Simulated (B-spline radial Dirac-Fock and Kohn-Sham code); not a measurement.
**Photoelectron lines of Pu at 12000 eV**

System: the Pu atom, configuration [Rn] 5f6 7s2.

Input file task.json (cfg lists n, l and occupation; rrms is the nuclear radius in fm):

```json
{"items": [{
  "Z": 94,
  "q": 0,
  "cfg": [[1, 0, 2], [2, 0, 2], [2, 1, 6], [3, 0, 2], [3, 1, 6], [3, 2, 10], [4, 0, 2], [4, 1, 6], [4, 2, 10], [4, 3, 14], [5, 0, 2], [5, 1, 6], [5, 2, 10], [5, 3, 6], [6, 0, 2], [6, 1, 6], [7, 0, 2]],
  "A": 244,
  "rrms": 5.8948,
  "do": ["binding", "quiet", "photo", "scan"],
  "hv": [21.22, 40.81, 60, 80, 100, 150, 200, 300, 400, 600, 800, 1000, 1253.6, 1486.9, 2000, 2984.4, 4000, 5414.7, 6000, 8047.8, 9251.7, 12000, 15000, 17479.3, 22162.9, 30000, 40000, 59318.2, 80000, 100000, 150000, 200000]
}]}
```

Command: `python xray_run.py task.json out`

Model: independent-particle photoionisation in a Dirac-Hartree-Slater potential with a Latter tail, all multipoles, thresholds from Dirac-Fock ΔSCF. Program: a radial atomic solver. The asymmetry parameter β is from the dipole term alone. Kinetic energies are from the vacuum level. Open shells are spread statistically over j, without multiplet splitting.

The last column is dσ/dΩ = σ/(4π) · [1 + β P₂(cos θ)] at θ = 0° from the polarisation vector of linearly polarised light.

```tsv
subshell	electrons	binding (eV)	kinetic (eV)	σ (kb)	β	dσ/dΩ (kb/sr)
3s	2	5943.5	6056.5	3.97	1.81	0.886
3p1/2	2	5560.3	6439.7	5.75	1.58	1.18
3p3/2	4	4576.4	7423.6	?	?	?
3d3/2	4	3976.6	8023.4	6.84	1.34	1.27
3d5/2	6	3781.9	8218.1	8.55	1.20	1.50
4s	2	1569.2	10430.8	1.21	1.83	0.272
4p1/2	2	1394.8	10605.2	1.55	1.65	0.326
4p3/2	4	1133.2	10866.8	2.63	1.77	0.581
4d3/2	4	855.7	11144.3	1.55	1.37	0.292
4d5/2	6	807.9	11192.1	1.93	1.18	0.334
4f5/2	6	440.9	11559.1	0.243	0.80	0.0348
4f7/2	8	428.7	11571.3	0.289	0.76	0.0403
5s	2	359.9	11640.1	0.326	1.83	0.0734
5p1/2	2	289.2	11710.8	0.384	1.66	0.0813
5p3/2	4	226.7	11773.3	0.634	1.78	0.141
5d3/2	4	120.4	11879.6	0.309	1.37	0.0583
5d5/2	6	111.0	11889.0	0.380	1.17	0.0657
5f5/2	2.57	4.67	11995.3	0.0109	0.79	0.00155
5f7/2	3.43	3.67	11996.3	0.0125	0.74	0.00173
6s	2	56.23	11943.8	0.0659	1.83	0.0148
6p1/2	2	33.82	11966.2	0.0655	1.66	0.0138
6p3/2	4	23.64	11976.4	0.0963	1.79	0.0213
7s	2	4.93	11995.1	0.00681	1.83	0.00153
```

Question: What are σ and β for 3p3/2?

Answer: σ = 10.3 kb, the largest of all subshells and 22 % of the total, and β = 1.70, which gives dσ/dΩ = 2.21 kb/sr.

Values without a named source are computed, but for edge energies of neutral atoms, which are taken from tables.
